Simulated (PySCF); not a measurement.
## $^{19}$F chemical shifts

All values are calculated (PySCF 2.14): structure optimised with GFN2-xTB, PBE0/pcSseg-1 with gauge-including orbitals. Equivalent nuclei averaged, isolated molecule, no relativistic terms, one computed conformer.

Shieldings were converted by a linear fit to measured shifts: $^{19}$F (scatter 6.0 ppm rms, 7.0 ppm with the 5 outliers that the fit left out vs CFCl3, solution or neat liquid, with a term for F on sp3 carbon). A few per cent of atoms miss by over 2 rms, more outside the fitted compound classes.

Task: Give the $^{19}$F shifts of `N#C/C=C(\F)OC(F)F`, `C=Cc1ccc(F)cc1`, `FC(F)(F)Cn1cpcn1`, `C[SiH2][SiH2]/C(=C/F)[SiH2]C(F)F`.

Result: 
```
                                                               compound                          environment  δ (ppm)
                [N:1]#[C:2]/[CH:3]=[C:4](\[F:5])[O:6][CH:7]([F:8])[F:9]                 F5: vinylic fluorine    -78.5
                [N:1]#[C:2]/[CH:3]=[C:4](\[F:5])[O:6][CH:7]([F:8])[F:9]   F8/9: fluorine of a CF2 group (×2)    -83.3
                                                         C=Cc1ccc(F)cc1                        aryl fluorine   -111.9
                                                       FC(F)(F)Cn1cpcn1         fluorine of a CF3 group (×3)    -73.0
[CH3:1][SiH2:2][SiH2:3]/[C:4](=[CH:5]/[F:6])[SiH2:7][CH:8]([F:9])[F:10]                 F6: vinylic fluorine    -48.4
[CH3:1][SiH2:2][SiH2:3]/[C:4](=[CH:5]/[F:6])[SiH2:7][CH:8]([F:9])[F:10]  F9/10: fluorine of a CF2 group (×2)   -126.5
```

Task: Match the shifts -67.8, -118.4, -132.9, -182.9 ppm to `C#C[C@H]1C/C(=C/F)C1=C`, `F[C@@]12C=C[C@H]3C=C[C@@H]1[C@H]32`, `C#CC#C/C(C)=C(/C)F`, `COC[C@@H](F)Cl`.

Result: -67.8: C#CC#C/C(C)=C(/C)F (vinylic fluorine); -118.4: C#C[C@H]1C/C(=C/F)C1=C (vinylic fluorine); -132.9: COC[C@@H](F)Cl (fluorine on an sp3 carbon); -182.9: F[C@@]12C=C[C@H]3C=C[C@@H]1[C@H]32 (fluorine on an sp3 carbon).

Time and hardware: 8 timed runs behind this (PBE0/pcSseg-1 NMR shielding; inputs of 11 to 21 atoms) took 14 to 92 s of wall time each (median 39 s), on one thread of Arm Neoverse N1 or Arm Neoverse V1 (where recorded). Some hosts were shared with other jobs, which can slow a run.
